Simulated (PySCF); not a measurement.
The PySCF input:
```python
from pyscf import gto, scf, dft

mol = gto.M(
    atom='''
O     1.427181   -0.127893    0.470293
P     0.199306    0.021675   -0.314838
O    -0.899245   -1.162206    0.032029
O    -0.648013    1.332485    0.101491
H    -0.493336   -2.020942    0.152005
H    -1.535643    1.356721   -0.259933
''',
    basis='cc-pvdz',
    charge=0,
    spin=1,
    verbose=4,
)

mf = dft.UKS(mol)
mf.xc = 'lda,vwn'
mf.kernel()
```

Problem. Estimate the total energy that SVWN5/cc-pVDZ (PySCF) returns for this input.

Solution. -565.3789 Eh

Problem. Give the <S^2> at the level SVWN5/cc-pVDZ.

Solution. 0.751

Problem. What is the computed number of basis functions (SVWN5/cc-pVDZ)?

Solution. 70

Problem. Give the nuclear repulsion energy at the level SVWN5/cc-pVDZ.

Solution. 182.8091 Eh

Problem. Give the Mulliken (on the basis functions themselves) charges in atom order at the level SVWN5/cc-pVDZ.

Solution. O1 -0.33, P2 0.49, O3 -0.30, O4 -0.25, H5 0.19, H6 0.19

These values belong to the state on which the SCF converged, which isn't shown to be the lowest.
